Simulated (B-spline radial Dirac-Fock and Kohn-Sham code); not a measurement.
## X-ray emission lines of U

System: atomic uranium in the configuration 1s2 2s2 2p6 3s2 3p6 3d10 4s2 4p6 4d10 4f14 5s2 5p6 5d10 5f3 6s2 6p6 6d1 7s2.

Input file task.json (cfg lists n, l and occupation; rrms is the nuclear radius in fm):

```json
{"items": [{
  "Z": 92,
  "q": 0,
  "cfg": [[1, 0, 2], [2, 0, 2], [2, 1, 6], [3, 0, 2], [3, 1, 6], [3, 2, 10], [4, 0, 2], [4, 1, 6], [4, 2, 10], [4, 3, 14], [5, 0, 2], [5, 1, 6], [5, 2, 10], [5, 3, 3], [6, 0, 2], [6, 1, 6], [6, 2, 1], [7, 0, 2]],
  "A": 238,
  "rrms": 5.8571,
  "do": ["binding"],
  "screen": [6, 2]
}]}
```

Command: `python xray_run.py task.json out`

Calculated with a radial B-spline solver, using Dirac-Fock (average of configuration) total-energy differences with a finite nucleus, the Breit interaction including its frequency dependence, and self-energy and vacuum-polarisation corrections. A line energy is the difference of two single-hole energies; the list is a selection of electric-dipole transitions between resolved j subshells. Electron correlation is not included.

| line | energy (eV) | wavelength (Å) | tabulated (eV) | difference (eV) |
| --- | --- | --- | --- | --- |
| Kβ2' | 114540.7 | 0.10824 | 114559.0 | -18.3 |
| Kβ2'' | 114309.6 | 0.10846 | 114331.0 | -21.4 |
| Kβ1 | 111282.0 | 0.11141 | 111298.0 | -16.0 |
| Kβ3 | 110403.0 | 0.11230 | 110421.0 | -18.0 |
| Kα1 | 98425.3 | 0.12597 | 98434.0 | -8.7 |
| Kα2 | 94643.5 | 0.13100 | 94654.0 | -10.5 |
| Lγ4 | 21557.2 | 0.57514 | 21564.0 | -6.8 |
| Lγ6 | 20842.3 | 0.59487 | 20844.0 | -1.7 |
| Lγ3 | 20712.8 | 0.59859 | 20715.0 | -2.2 |
| Lγ2 | 20481.6 | 0.60534 | 20487.0 | -5.4 |
| Lγ1 | 20163.3 | 0.61490 | 20169.0 | -5.7 |
| Lγ5 | 19499.6 | 0.63583 | 19507.0 | -7.4 |

The tabulated energies are for the element in its standard state (xraylib 4.2 line table). The largest relative deviation is 0.04 %.
